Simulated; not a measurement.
C₄H₈O₂Si (`C#C[SiH](OC)OC`). Total charge 0; spin multiplicity 1. All single points use the PBE0-D4/def2-TZVP geometry. It is one conformer, not always the lowest.

```xyz
15

C     1.215    1.999   -1.257
C     0.668    1.041   -0.769
Si   -0.159   -0.433   -0.061
O     0.663   -0.990    1.224
C     2.019   -1.371    1.191
O    -1.630   -0.045    0.507
C    -2.636    0.581   -0.254
H     1.699    2.848   -1.685
H    -0.240   -1.452   -1.138
H     2.186   -2.205    0.500
H     2.661   -0.534    0.894
H     2.304   -1.690    2.194
H    -2.956   -0.048   -1.092
H    -3.494    0.753    0.397
H    -2.297    1.545   -0.649
```

Q: What is the dipole moment at ωB97M-V/def2-TZVPP? (An estimate is asked.)

A: The calculation gave: 1.75 D, with components (0.74, 0.75, -1.40) D in this frame, pointing from negative to positive charge.

Q: And with PBE, r2SCAN, B3LYP? (Estimate.)

A: Computed: PBE 1.58 D, r2SCAN 1.68 D, B3LYP 1.73 D.

Q: Give the Mulliken charges with ωB97M-V, B3LYP, PBE in def2-TZVPP. (Estimate.)

A: Computed: 
```
atom  ωB97M-V  B3LYP    PBE
  C1    -0.06  -0.01  -0.03
  C2    -0.38  -0.42  -0.32
 Si3     0.63   0.66   0.54
  O4    -0.35  -0.36  -0.29
  C5    -0.19  -0.13  -0.15
  O6    -0.35  -0.36  -0.29
  C7    -0.19  -0.13  -0.15
  H8     0.23   0.25   0.21
  H9    -0.06  -0.12  -0.12
 H10     0.11   0.09   0.09
 H11     0.12   0.10   0.10
 H12     0.13   0.11   0.11
 H13     0.11   0.09   0.09
 H14     0.13   0.11   0.11
 H15     0.12   0.10   0.10
```

B3LYP here is the variant with VWN-RPA as its local correlation; programs differ in this.

Wall-clock times of runs on this molecule (15 atoms): PBE0-D4/def2-TZVPP single point, 6 s; wB97M-V/def2-TZVPP single point, 7.5 s; PBE0-D4/def2-TZVP relaxation, 39 s. They ran on one NVIDIA H100 GPU, with 2 threads of AMD EPYC 7R13. The hosts and some GPUs were shared, and the program was a development build.
